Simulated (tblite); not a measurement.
Species: C4H3ClF2O.
Geometry (GFN2-xTB, Å), atoms numbered from 1 in this order:
```xyz
11
C4H3ClF2O angstrom
C     -1.7933    0.0378    0.2267
C     -0.4356    0.2238   -0.3359
F     -0.4041    0.8628   -1.5023
C      0.7212   -0.1870    0.2178
F      0.6533   -0.8299    1.3983
C      2.0517    0.0098   -0.3605
O      2.3088    0.5521   -1.3869
Cl     3.3207   -0.6655    0.6571
H     -2.2624    1.0112    0.3699
H     -1.7483   -0.4933    1.1719
H     -2.4065   -0.5191   -0.4821
```

Computed values, GFN2-xTB/tblite, gas phase, harmonic and unscaled. The method is semi-empirical: single wavenumbers can be off by several per cent or more. One conformer, not necessarily the lowest.

Harmonic wavenumbers (cm⁻¹): 42.1, 107.5, 119.6, 137.0, 238.0, 303.5, 333.7, 397.9, 460.4, 471.4, 483.9, 636.4, 648.1, 798.8, 982.0, 1008.4, 1094.3, 1216.8, 1270.7, 1383.1, 1425.4, 1437.9, 1646.0, 1790.5, 3005.8, 3022.1, 3077.9.

A = 3179, B = 1151, C = 849.5 MHz; mass 139.984 u (most abundant isotopes); point group Cs, symmetry number 1.

Problem. What is the zero-point energy?

Solution. ½Σν̃ = 13770 cm⁻¹ = 39.37 kcal/mol.

Problem. Entropy at 273.15 K, 1 bar (ideal gas, RRHO, classical rotation)?

Solution. Translation 40.31, rotation 28.77, vibration 21.49: S = 90.6 cal/(mol K).

Problem. And Cp and H(273.15 K) − H(0)?

Solution. Cp = 29.10 cal/(mol K), of which vibrations give 21.16 (their classical limit is 27 R = 53.7); H(273.15 K) − H(0) = 5.26 kcal/mol without the zero-point energy, 3.09 from vibrations.

Problem. Which modes carry the vibrational entropy at 273.15 K?

Solution. 42.1 cm⁻¹: 4.98; 107.5 cm⁻¹: 3.14; 119.6 cm⁻¹: 2.94; 137.0 cm⁻¹: 2.68; 238.0 cm⁻¹: 1.66; 303.5 cm⁻¹: 1.25 cal/(mol K); the other 21 give 4.83 together.

Problem. How do the functions run with temperature in this model?

Solution. 
```tsv
T (K)	S (cal/(mol K))	Cp (cal/(mol K))	H − H(0) (kcal/mol)	G − H(0) (kcal/mol)	ln q(vib)
100	68.1	16.8	1.21	-5.60	1.44
200	82.2	24.5	3.29	-13.15	3.58
300	93.4	30.6	6.06	-21.95	5.68
500	111.3	39.7	13.16	-42.49	9.58
800	131.9	47.9	26.42	-79.12	14.71
1000	143.0	51.2	36.34	-106.64	17.71
```

q(vib) and H(0) count from the zero-point level.

Problem. Blend soft modes into free rotors: weight 1/[1 + (100 cm⁻¹/ν̃)⁴] for the oscillator and the rest for a rotor with moment μB/(μ + B), μ = h/(8π²ν), B = 10⁻⁴⁴ kg m². What vibrational entropy results?

Solution. 19.84 cal/(mol K) in place of 21.49, which changes −T·S at 273.15 K by +0.45 kcal/mol.

Problem. What must be added to the electronic energy to get the Gibbs energy at 273.15 K and 1 bar?

Solution. ZPE + [H(273.15 K) − H(0)] − T·S = 39.37 + 5.26 − 24.74 = 19.89 kcal/mol.

Hindered rotation and anharmonicity are outside this model. Other conformers, if any are populated, would add a mixing term that is left out.
